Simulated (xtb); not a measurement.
Someone meant to run xtb 6.7.1 with GFN2-xTB on C2H6ClGa (SMILES [CH3][Ga]([CH3])[Cl]), singlet, geometry from GFN2-xTB (such geometries of metal compounds can be far from the true shape), atoms displaced at random by about 0.06 Å a coordinate.

xtb was given this input:
```
$ xtb mol.xyz --gfn 2 --chrg 0 --uhf 0 --opt --iterations 3 --json

# file mol.xyz
10

Ga    -0.20737477     0.20914530    -0.10650948
C     -1.87371795    -1.28224340    -0.34312020
H     -1.47423849    -2.11998767    -0.77355838
H     -2.76191959    -0.77583354    -0.74840922
H     -2.13214883    -1.48988860     0.81847820
C     -0.10834153     1.98933340    -0.81262017
H      0.71515158     2.13765489    -1.51397814
H      0.16375037     2.66979281    -0.08790614
H     -1.00598210     2.35903710    -1.40267584
Cl     1.35667041    -0.53426983     0.82023243
```

The log (banner, timings and long lists left out):

```
          :  Broyden damping             0.4000000          :
          :  net charge                          0          :
          :  unpaired electrons                  0          :
          ...................................................

 iter      E             dE          RMSdq      gap      omega  full diag
   1    -13.1996982 -0.131997E+02  0.125E+01    4.22       0.0  T
   2    -13.2193588 -0.196606E-01  0.757E+00    4.21       1.0  T
   3    -13.2173424  0.201643E-02  0.260E+00    4.00       1.0  T

   *** convergence criteria cannot be satisfied within 3 iterations ***

         #    Occupation            Energy/Eh            Energy/eV
      -------------------------------------------------------------
         1        2.0000           -1.0585744             -28.8053
       ...           ...                  ...                  ...
         6        2.0000           -0.4805822             -13.0773
         7        2.0000           -0.4719031             -12.8411
         8        2.0000           -0.4626009             -12.5880
         9        2.0000           -0.4460956             -12.1389
        10        2.0000           -0.4449951             -12.1089
ERROR STOP

Error termination. Backtrace:
        11        2.0000           -0.4286507             -11.6642
        12        2.0000           -0.3847066             -10.4684 (HOMO)
        13                         -0.2375721              -6.4647 (LUMO)
        14                         -0.1471107              -4.0031
        15                         -0.0013187              -0.0359
        16                          0.0026428               0.0719
        17                          0.0113275               0.3082
       ...                                ...                  ...
        32                          1.8560079              50.5045
      -------------------------------------------------------------
                  HL-Gap            0.1471344 Eh            4.0037 eV
             Fermi-level           -0.3111394 Eh           -8.4665 eV

########################################################################
[ERROR] Program stopped due to fatal error
-3- Single point calculation terminated
-2- xtb_calculator_singlepoint: Electronic structure method terminated
-1- scf: Self consistent charge iterator did not converge
########################################################################

abnormal termination of xtb
```

Q: What went wrong, and how is it mended?

A: --iterations 3 is too few SCF cycles. The run doesn't converge: `-1- scf: Self consistent charge iterator did not converge`. Mend: leave the default.
```diff
-$ xtb mol.xyz --gfn 2 --chrg 0 --uhf 0 --opt --iterations 3 --json
+$ xtb mol.xyz --gfn 2 --chrg 0 --uhf 0 --opt --json
```
The mended run converges to -13.12705 Eh.
